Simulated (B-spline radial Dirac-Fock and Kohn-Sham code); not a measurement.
## Dipole and non-dipole photoemission parameters of Mt 5d3/2

System: atomic meitnerium in the configuration [Rn] 5f14 6d7 7s2 (predicted ground configuration); threshold 258.0 eV (orbital energy of the model). These are calculated numbers from a radial B-spline solver; the model is Dirac-Hartree-Slater photoionisation with a Latter tail; cross sections with all multipoles, angular parameters from the dipole term and its interference with E2.

The run's input, task.json:

```json
{"items": [{
  "Z": 109,
  "q": 0,
  "cfg": [[1, 0, 2], [2, 0, 2], [2, 1, 6], [3, 0, 2], [3, 1, 6], [3, 2, 10], [4, 0, 2], [4, 1, 6], [4, 2, 10], [4, 3, 14], [5, 0, 2], [5, 1, 6], [5, 2, 10], [5, 3, 14], [6, 0, 2], [6, 1, 6], [6, 2, 7], [7, 0, 2]],
  "A": 277,
  "rrms": 6.0196,
  "do": "xps",
  "hv": [53.1, 58.3, 60, 88.5, 98.4, 98.5, 102.0, 200, 253.0, 263.0, 267.0, 300, 369.0, 374.0, 485.0, 539.0, 722.0, 888.0, 1000, 1486.9, 1770.0, 1780.0, 2600.0, 2610.0, 3670.0, 4000, 5850.0, 8047.8, 9251.7, 12900.0]
}]}
```

Run with: `python xray2_run.py task.json out`

```tsv
hν (eV)	σ (kb)	β	γ	δ
267	264	-0.593	-0.014	0.005
300	256	0.347	0.155	-0.044
369	123	0.495	-0.970	0.214
374	118	0.417	-0.798	0.187
485	88.3	-0.891	0.163	-0.038
539	89.1	-0.959	-0.064	0.033
722	90.6	-0.526	-0.111	0.132
888	84.9	-0.150	0.068	0.116
1000	79.3	0.045	0.154	0.096
1486.9	54.6	0.558	0.239	0.028
1770	43.8	0.729	0.193	0.010
1780	43.5	0.735	0.191	0.009
2600	24.3	1.024	0.035	-0.001
2610	24.1	1.026	0.034	-0.001
3670	13.0	1.212	-0.047	0.014
4000	10.9	1.249	-0.047	0.020
5850	4.85	1.377	0.085	0.053
8047.8	2.28	1.441	0.371	0.084
9251.7	?	?	?	?
12900	0.664	1.473	1.072	0.130
```

**Question.** Give the values at Ga Kα (9251.7 eV).

**Answer.** σ = 1.60 kb, β = 1.458, γ = 0.545, δ = 0.097.
